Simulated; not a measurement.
The numbers below are computed, except where a source is named.
Species: Pu IV. Configuration: [Rn] 5f5.

Level of theory: Dirac Kohn-Sham, LDA (Slater exchange, Perdew-Wang correlation), spin-unpolarised, spherical densities, finite nucleus; open shells fill j = l - 1/2 first; Fermi nuclear charge, rms radius 5.8948 fm (a radial shooting solver on a logarithmic mesh with Libxc functionals).

Energy parts (eV):
| part | energy |
|---|---|
| total | -806916.11 |
| kinetic | 997940.94 |
| electron-nucleus | -2089678.26 |
| Hartree | 297950.80 |
| exchange-correlation | -13129.59 |

Orbitals (lengths in bohr, moments of r in powers of bohr; <r^-3> diverges for s and p1/2; r(max) is where P^2 peaks; r(90%) holds 90 % of the orbital's charge):
[
 {"orbital": "1s1/2", "occ.": "2", "eigenvalue (eV)": "-121807.2", "r(max)": "0.007824", "<r^4>": "1.754e-07", "r(90%)": "0.0246", "<r^-3>": "-"},
 {"orbital": "2s1/2", "occ.": "2", "eigenvalue (eV)": "-22960.02", "r(max)": "0.04703", "<r^4>": "0.00002352", "r(90%)": "0.0867", "<r^-3>": "-"},
 {"orbital": "2p1/2", "occ.": "2", "eigenvalue (eV)": "-22190.46", "r(max)": "0.03332", "<r^4>": "0.00001332", "r(90%)": "0.0749", "<r^-3>": "-"},
 {"orbital": "2p3/2", "occ.": "4", "eigenvalue (eV)": "-17934.10", "r(max)": "0.04252", "<r^4>": "0.00002607", "r(90%)": "0.0889", "<r^-3>": "38200"},
 {"orbital": "3s1/2", "occ.": "2", "eigenvalue (eV)": "-5854.883", "r(max)": "0.1329", "<r^4>": "0.0008357", "r(90%)": "0.211", "<r^-3>": "-"},
 {"orbital": "3p1/2", "occ.": "2", "eigenvalue (eV)": "-5497.329", "r(max)": "0.1227", "<r^4>": "0.0007038", "r(90%)": "0.203", "<r^-3>": "-"},
 {"orbital": "3p3/2", "occ.": "4", "eigenvalue (eV)": "-4511.262", "r(max)": "0.1409", "<r^4>": "0.001147", "r(90%)": "0.229", "<r^-3>": "9559"},
 {"orbital": "3d3/2", "occ.": "4", "eigenvalue (eV)": "-3936.533", "r(max)": "0.1081", "<r^4>": "0.0007216", "r(90%)": "0.204", "<r^-3>": "1706"},
 {"orbital": "3d5/2", "occ.": "6", "eigenvalue (eV)": "-3738.645", "r(max)": "0.1129", "<r^4>": "0.0008290", "r(90%)": "0.211", "<r^-3>": "1296"},
 {"orbital": "4s1/2", "occ.": "2", "eigenvalue (eV)": "-1528.281", "r(max)": "0.2953", "<r^4>": "0.01679", "r(90%)": "0.443", "<r^-3>": "-"},
 {"orbital": "4p1/2", "occ.": "2", "eigenvalue (eV)": "-1364.866", "r(max)": "0.2907", "<r^4>": "0.01695", "r(90%)": "0.445", "<r^-3>": "-"},
 {"orbital": "4p3/2", "occ.": "4", "eigenvalue (eV)": "-1104.714", "r(max)": "0.3260", "<r^4>": "0.02639", "r(90%)": "0.497", "<r^-3>": "2552"},
 {"orbital": "4d3/2", "occ.": "4", "eigenvalue (eV)": "-842.2802", "r(max)": "0.3133", "<r^4>": "0.02732", "r(90%)": "0.504", "<r^-3>": "429.6"},
 {"orbital": "4d5/2", "occ.": "6", "eigenvalue (eV)": "-794.7297", "r(max)": "0.3233", "<r^4>": "0.03083", "r(90%)": "0.519", "<r^-3>": "317.3"},
 {"orbital": "4f5/2", "occ.": "6", "eigenvalue (eV)": "-449.1040", "r(max)": "0.2732", "<r^4>": "0.03161", "r(90%)": "0.523", "<r^-3>": "79.41"},
 {"orbital": "4f7/2", "occ.": "8", "eigenvalue (eV)": "-436.4775", "r(max)": "0.2776", "<r^4>": "0.03350", "r(90%)": "0.530", "<r^-3>": "74.11"},
 {"orbital": "5s1/2", "occ.": "2", "eigenvalue (eV)": "-362.3844", "r(max)": "0.6094", "<r^4>": "0.2939", "r(90%)": "0.903", "<r^-3>": "-"},
 {"orbital": "5p1/2", "occ.": "2", "eigenvalue (eV)": "-297.4943", "r(max)": "0.6252", "<r^4>": "0.3487", "r(90%)": "0.944", "<r^-3>": "-"},
 {"orbital": "5p3/2", "occ.": "4", "eigenvalue (eV)": "-233.8649", "r(max)": "0.6978", "<r^4>": "0.5495", "r(90%)": "1.06", "<r^-3>": "621.3"},
 {"orbital": "5d3/2", "occ.": "4", "eigenvalue (eV)": "-138.2495", "r(max)": "0.7500", "<r^4>": "0.9101", "r(90%)": "1.20", "<r^-3>": "87.24"},
 {"orbital": "5d5/2", "occ.": "6", "eigenvalue (eV)": "-128.7734", "r(max)": "0.7737", "<r^4>": "1.042", "r(90%)": "1.24", "<r^-3>": "63.40"},
 {"orbital": "5f5/2", "occ.": "5", "eigenvalue (eV)": "-28.7200", "r(max)": "0.9753", "<r^4>": "8.017", "r(90%)": "2.05", "<r^-3>": "7.514"},
 {"orbital": "5f7/2", "occ.": "0", "eigenvalue (eV)": "-27.5890", "r(max)": "0.9945", "<r^4>": "8.964", "r(90%)": "2.11", "<r^-3>": "6.823"},
 {"orbital": "6s1/2", "occ.": "2", "eigenvalue (eV)": "-74.9711", "r(max)": "1.290", "<r^4>": "6.893", "r(90%)": "1.99", "<r^-3>": "-"},
 {"orbital": "6p1/2", "occ.": "2", "eigenvalue (eV)": "-55.8047", "r(max)": "1.401", "<r^4>": "10.79", "r(90%)": "2.23", "<r^-3>": "-"},
 {"orbital": "6p3/2", "occ.": "4", "eigenvalue (eV)": "-45.1379", "r(max)": "1.596", "<r^4>": "18.39", "r(90%)": "2.55", "<r^-3>": "100.3"},
 {"orbital": "6d3/2", "occ.": "0", "eigenvalue (eV)": "-23.4210", "r(max)": "2.082", "<r^4>": "66.52", "r(90%)": "3.54", "<r^-3>": "8.564"},
 {"orbital": "6d5/2", "occ.": "0", "eigenvalue (eV)": "-22.5019", "r(max)": "2.161", "<r^4>": "75.94", "r(90%)": "3.66", "<r^-3>": "6.161"},
 {"orbital": "6f5/2", "occ.": "0", "eigenvalue (eV)": "-8.8962", "r(max)": "4.330", "<r^4>": "1166", "r(90%)": "7.27", "<r^-3>": "0.4646"},
 {"orbital": "6f7/2", "occ.": "0", "eigenvalue (eV)": "-8.8247", "r(max)": "4.390", "<r^4>": "1215", "r(90%)": "7.35", "<r^-3>": "0.4493"},
 {"orbital": "7s1/2", "occ.": "0", "eigenvalue (eV)": "-22.5929", "r(max)": "2.929", "<r^4>": "168.4", "r(90%)": "4.43", "<r^-3>": "-"},
 {"orbital": "7p1/2", "occ.": "0", "eigenvalue (eV)": "-17.7183", "r(max)": "3.341", "<r^4>": "293.1", "r(90%)": "5.09", "<r^-3>": "-"},
 {"orbital": "7p3/2", "occ.": "0", "eigenvalue (eV)": "-15.6456", "r(max)": "3.746", "<r^4>": "444.6", "r(90%)": "5.65", "<r^-3>": "20.67"}
]

The highest occupied level is 5f5/2 at -28.720 eV. Summed over all electrons, <r^2> = 51.18 bohr^2, which gives a Langevin (diamagnetic) susceptibility term of -40.5 x 10^-6 cm^3/mol. The electron density at the nucleus is 7.213e+06 e/bohr^3. The density falls to 0.001 e/bohr^3 at r = 3.53 bohr. For comparison, the ionisation energy in NIST's Atomic Spectra Database is 35.0 eV (semi-empirical). In exact Kohn-Sham theory the highest level is minus the ionisation energy, but local and semilocal functionals leave it too shallow, through self-interaction and a potential that decays too fast; potentials with the right tail come closer.

Beside tabulated values, note that spin-unpolarised runs miss the spin-polarisation part of the exchange energy of open shells.

Time and hardware: the calculation behind this took 0.29 s on one thread (processor not recorded).
